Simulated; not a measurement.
Consider the cleavage of the Zn–Ga bond: `[F][GaH][ZnH]` + CH₃OH → `C[O][ZnH]` + `[F][GaH2]`.

Calculated with an electronic-structure code (gas phase, PBE0-D4/def2-TZVP geometries, no zero-point term in ΔE). CCSD(T)/CBS is the MP2 limit (def2-TZVPP, def2-QZVPP) plus CCSD(T) − MP2 in def2-TZVPP, frozen cores. This one scheme is used for every species. Functionals use def2-TZVPP. For Ga outer-core shells are correlated without core-valence functions, which leaves a few kJ/mol of doubt a bond. Scalar relativity is left out up to krypton.

(1) Is it downhill or uphill in electronic energy at CCSD(T)/CBS, and by how much? (Estimate.)

(2) What do these levels give: LDA (SPW92), PBE-D4, BLYP-D4, PBE0-D4, BHLYP-D4, ωB97X-V, BLYP, r2SCAN, MP2/def2-TZVPP, SCS-MP2/def2-TZVPP, CCSD(T)/def2-TZVPP, CCSD/CBS(def2)? (Estimate.)

(3) What do rigid-rotor, harmonic-oscillator terms from PBE0-D4/def2-TZVP frequencies (298.15 K, 1 bar) make of the CCSD(T)/CBS value? (Estimate.)

Largest T1 diagnostic among the species: 0.017.

Results:

(1) Computed: Uphill: ΔE = +0.08 eV.

(2) Computed: LDA (SPW92) 0.06, PBE-D4 0.15, BLYP-D4 0.07, PBE0-D4 0.18, BHLYP-D4 0.13, ωB97X-V 0.04, BLYP 0.10, r2SCAN 0.03, MP2/def2-TZVPP -0.05, SCS-MP2/def2-TZVPP -0.03, CCSD(T)/def2-TZVPP 0.03, CCSD/CBS(def2) 0.10 eV.

(3) Computed: ΔZPE = -0.11 eV, ΔH = -0.03 eV, ΔS = -6 J/(mol·K), ΔG = -0.02 eV.

From r2SCAN to r2SCAN0 (25 % exact exchange), in def2-TZVPP and without D4, ΔE moves by +0.07 eV. Leaving LDA and LC-ωPBE aside and taking each functional with its dispersion term where it has one, the values, not all of them listed here, spread over 0.18 eV, from B97M-V to HSE06-D4. LDA lies −0.10 eV from PBE without D4. In def2-TZVPP, CCSD(T) changes the Hartree–Fock value by −0.08 eV (the triples alone add −0.02 eV) and MP2 by −0.16 eV.

Wall-clock times of runs on species here (4 to 7 atoms): BLYP-D4/def2-TZVPP single point (4 runs), 1.2 to 2.3 s each on 2 threads; PBE0-D4/def2-TZVPP single point (4 runs), 1.2 to 2.8 s each on 2 threads; CCSD(T)/def2-TZVPP single point (2 runs), 6.5 s each on 2 threads; CCSD(T)/def2-QZVPP single point (2 runs), 7 to 87 s each on 2 threads, plus one NVIDIA H100 GPU for one of the runs. They ran on AMD EPYC 7R13 or Arm Neoverse V2 (where recorded). Some hosts and some GPUs were shared with other jobs. The program was a development build.
